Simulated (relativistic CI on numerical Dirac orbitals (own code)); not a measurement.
Calculated at this level of theory: Dirac-Coulomb-Breit CI, separate exchange-only KLI orbitals for each configuration, model QED, unscaled Slater integrals (own radial code, finite nucleus).

Configurations in the expansion (outside the closed core [Ar] 3d10): 4s²4p⁶4d⁷, 4s²4p⁶4d⁶4f, 4s²4p⁵4d⁸, 4s²4p⁵4d⁷4f, 4s4p⁶4d⁸, 4s4p⁶4d⁷4f, 4s²4p⁶4d⁶5s, 4s²4p⁶4d⁵4f5s, 4s²4p⁶4d⁶5p, 4s²4p⁵4d⁷5s, 4s²4p⁶4d⁶5f, 4s²4p⁶4d⁵5s5p, 4p⁶4d⁸4f, 4s²4p⁶4d⁶6s, 4s4p⁶4d⁷5s, 4p⁶4d⁹, 4p⁵4d¹⁰, 4p⁵4d⁹4f, 4s²4p⁶4d⁵5s², 4s²4p⁶4d⁴4f5s², 4s²4p⁵4d⁵4f5s², 4s4p⁶4d⁵4f5s², 4p⁶4d⁸5s, 4p⁵4d⁹5s, 4p⁵4d⁸4f5s, 4p⁶4d⁷5s², 4p⁶4d⁶4f5s², 4p⁵4d⁸5s², 4p⁵4d⁷4f5s². Double excitations out of closed p, d and f shells are left out; levels of such configurations are missing from the list, as are those of other unlisted configurations, and high levels can miss mixing partners.

At this charge energies of transitions that change n are usually good to better than 1 %, and those within a shell (Δn = 0) to a few per cent.

Outline of the computed level scheme of Db LXIII. Lowest level of each configuration: 4s²4p⁶4d⁷ ⁴F9/2 at 0.000 eV; 4s²4p⁶4d⁶4f ⁴G°9/2 at 340.683 eV.

Some strong electric-dipole decays among the lowest 45 levels: 4s²4p⁶4d⁶4f ⁴G°11/2 → 4s²4p⁶4d⁷ ⁴F9/2 (7.3e+11 s⁻¹); 4s²4p⁶4d⁶4f ²D°3/2 → 4s²4p⁶4d⁷ ²P3/2 (4.8e+11 s⁻¹); 4s²4p⁶4d⁶4f ²F°5/2 → 4s²4p⁶4d⁷ ²D5/2 (3.0e+11 s⁻¹); 4s²4p⁶4d⁶4f ²F°7/2 → 4s²4p⁶4d⁷ ²D5/2 (2.5e+11 s⁻¹); 4s²4p⁶4d⁶4f ²D°3/2 → 4s²4p⁶4d⁷ ²D5/2 (1.5e+11 s⁻¹); 4s²4p⁶4d⁶4f ²D°5/2 → 4s²4p⁶4d⁷ ²P3/2 (1.4e+11 s⁻¹); 4s²4p⁶4d⁶4f ⁴F°9/2 → 4s²4p⁶4d⁷ ⁴F9/2 (1.3e+11 s⁻¹); 4s²4p⁶4d⁶4f ²F°5/2 → 4s²4p⁶4d⁷ ²P3/2 (6.1e+10 s⁻¹).

LS names give the leading component of a level, which can be under half, so a name can repeat, a term be missing and a line seem to break the LS rules.

Time and hardware: the calculation behind this needed 12 s on one thread of Arm Neoverse V2. The host was shared with other jobs.
